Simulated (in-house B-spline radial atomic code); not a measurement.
What moves the levels of the thorium ion Th⁺ ([Rn] 6d1 7s2)? Method: Dirac-Hartree-Fock, average of the jj configuration, Fermi nucleus of rms radius 5.7404 fm. Calculated with a radial B-spline atomic code at the basis-set limit.

Baseline run (computed): total energy -26510.4719 hartree, 1s1/2 at -4058.762 hartree, 7s1/2 at -11.49 eV with <r> = 3.886 bohr.

Changing the nucleus:

| nucleus | ΔE (eV) |
| --- | --- |
| Fermi nucleus of rms radius 5.7488 fm, A = 228 | 0.841 |
| Fermi nucleus of rms radius 5.7557 fm, A = 229 | 1.53 |
| Fermi nucleus of rms radius 5.767 fm, A = 230 | 2.67 |
| Fermi nucleus of rms radius 5.7848 fm, A = 232 | 4.45 |

A larger nucleus binds the electrons less, roughly as the density at the nucleus times the change of the nuclear <r²>. The reference is A = 227.

Cost: 5 timed runs behind this took 2 to 2.2 s of wall time each (median 2.1 s), on one thread (processor not recorded).
